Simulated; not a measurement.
Results of a calculation; reference values are marked as such.
Cm63+, 33 electrons, occupied as [Ar] 3d10 4s2 4p3.

Code: a radial shooting solver on a logarithmic mesh with Libxc functionals. Model: scalar-relativistic Kohn-Sham, SCAN, spin-polarised, spherical densities, finite nucleus; open shells are filled with parallel spins first (spin-orbit coupling, left out, can overturn this in heavy ions); meta-GGA in the generalised Kohn-Sham scheme; Fermi nuclear charge, rms radius 5.8153 fm.

Energy parts (eV):
total: -756266.30
kinetic: 921916.33
electron-nucleus: -1789765.00
Hartree: 121258.45
exchange-correlation: -9676.07

Orbitals (lengths in bohr, moments of r in powers of bohr; <r^-3> diverges for s and p1/2; r(max) is where P^2 peaks):
| orbital | occ. | eigenvalue (eV) | r(max) | <r^-3> |
|---|---|---|---|---|
| 1s up | 1 | -132749.0 | 0.007508 | - |
| 1s down | 1 | -132744.1 | 0.007508 | - |
| 2s up | 1 | -28397.31 | 0.04512 | - |
| 2s down | 1 | -28394.13 | 0.04513 | - |
| 2p up | 3 | -23939.20 | 0.03903 | 57300 |
| 2p down | 3 | -23934.43 | 0.03904 | 57290 |
| 3s up | 1 | -9981.496 | 0.1271 | - |
| 3s down | 1 | -9977.598 | 0.1271 | - |
| 3p up | 3 | -8735.735 | 0.1304 | 14780 |
| 3p down | 3 | -8730.962 | 0.1305 | 14770 |
| 3d up | 5 | -7764.353 | 0.1065 | 1583 |
| 3d down | 5 | -7758.581 | 0.1065 | 1584 |
| 4s up | 1 | -4870.210 | 0.2681 | - |
| 4s down | 1 | -4840.428 | 0.2677 | - |
| 4p up | 3 | -4403.638 | 0.2821 | 5237 |

The highest occupied level is 4p up at -4403.6 eV. For comparison, the ionisation energy in NIST's Atomic Spectra Database is 4317 eV (theoretical). In exact Kohn-Sham theory the highest level is minus the ionisation energy, but local and semilocal functionals leave it too shallow, through self-interaction and a potential that decays too fast; potentials with the right tail come closer. Summed over all electrons, <r^2> = 0.8332 bohr^2, which gives a Langevin (diamagnetic) susceptibility term of -0.66 x 10^-6 cm^3/mol. Spin moment in Bohr magnetons: 3. The spin density at the nucleus is 17.5 e/bohr^3 (1s -132.3, 2s 88.0, 3s 260.1, 4s -198.3). The electron density at the nucleus is 9.658e+06 e/bohr^3 (large components only). The density falls to 0.001 e/bohr^3 at r = 0.73 bohr.

Empty levels of this run are not shown, since the potential may be unsettled where no density lies.

Timing: the run behind this took 0.31 s of wall time on one thread (processor not recorded).
